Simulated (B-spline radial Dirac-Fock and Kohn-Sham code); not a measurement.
# Binding energies of Es¹⁸⁺

System: Es¹⁸⁺ in the configuration [Xe] 4f14 5d10 5f1 6s2; nuclear rms radius 5.8505 fm (A = 252).

The run's input, task.json:

```json
{"items": [{
  "Z": 99,
  "q": 18,
  "cfg": [[1, 0, 2], [2, 0, 2], [2, 1, 6], [3, 0, 2], [3, 1, 6], [3, 2, 10], [4, 0, 2], [4, 1, 6], [4, 2, 10], [4, 3, 14], [5, 0, 2], [5, 1, 6], [5, 2, 10], [5, 3, 1], [6, 0, 2]],
  "A": 252,
  "rrms": 5.8505,
  "do": ["binding"]
}]}
```

Run with: `python xray_run.py task.json out`

Level of theory: Dirac-Fock ΔSCF + Breit + QED; a radial finite-basis atomic code. The model has no electron correlation. Energies are counted from the vacuum level.

All terms are in eV, carry their sign (relaxation lowers the binding energy) and add up to the binding energy; ⟨r⟩ is the mean radius of the orbital in the initial state.

```
subshell  −ε (Koopmans)  relaxation    Breit  self-energy  vacuum polarisation  binding energy  ⟨r⟩ (bohr)
       K       139854.0     -103.38  -622.33      -463.33               129.64        138794.6       0.012
      L1        27392.5      -58.29   -80.51       -79.85                21.85         27195.7       0.050
      L2        26472.1      -64.77  -133.45       -10.14                 3.37         26267.1       0.040
      L3        20918.1      -57.00   -66.80        -7.42                -0.62         20786.2       0.052
      M1         7453.8      -29.85   -16.52       -18.75                 5.18          7393.9       0.131
      M2         7032.9      -31.67   -27.67        -2.87                 0.88          6971.5       0.123
      M3         5716.6      -27.49   -12.98        -2.02                -0.20          5673.9       0.143
      M4         5066.2      -31.45   -11.90         1.13                -0.23          5023.8       0.123
      M5         4813.2      -30.12    -7.93         0.51                -0.21          4775.5       0.129
      N1         2306.2      -10.92    -4.05        -5.13                 1.43          2287.5       0.283
      N2         2110.5      -11.18    -6.86        -0.67                 0.23          2092.0       0.281
      N3         1749.4       -9.19    -2.79        -0.45                -0.08          1736.9       0.317
      N4         1441.9       -9.61    -2.21         0.37                -0.08          1430.4       0.311
      N5         1377.0       -9.05    -1.22         0.21                -0.07          1366.9       0.322
      N6          971.4      -10.17    -0.27         0.35                -0.06           961.3       0.306
      N7          953.7       -9.86     0.18         0.28                -0.06           944.2       0.311
      O1          825.6       -2.38    -1.07        -1.38                 0.39           821.1       0.573
      O2          741.0       -2.31    -1.74        -0.14                 0.05           736.9       0.589
      O3          644.2       -1.73    -0.65        -0.09                -0.03           641.7       0.657
      O4          514.4       -1.55    -0.42         0.12                -0.03           512.5       0.700
      O5          498.8       -1.40    -0.20         0.08                -0.03           497.2       0.721
    O6,7          354.9       -0.91     0.08         0.08                -0.02           354.1       0.829
      P1          375.8       -0.36    -0.35        -0.46                 0.13           374.7       1.068
```

For the deepest level, K (1s), the Breit terms make up -0.448 % of the binding energy, QED -0.240 % and orbital relaxation -0.074 %.

Spin-orbit splittings: 2p 5480.9 eV, 3p 1297.6 eV, 3d 248.3 eV, 4p 355.1 eV, 4d 63.53 eV, 4f 17.03 eV, 5p 95.19 eV, 5d 15.25 eV.

Going to the tabulated ground configuration of the next ion removes an electron from O6,7 (5f), computed at 354.1 eV. NIST lists 367 ± 19 eV as the ionisation energy of this species (theoretical), +12.91 eV from the computed value, within the stated uncertainty.
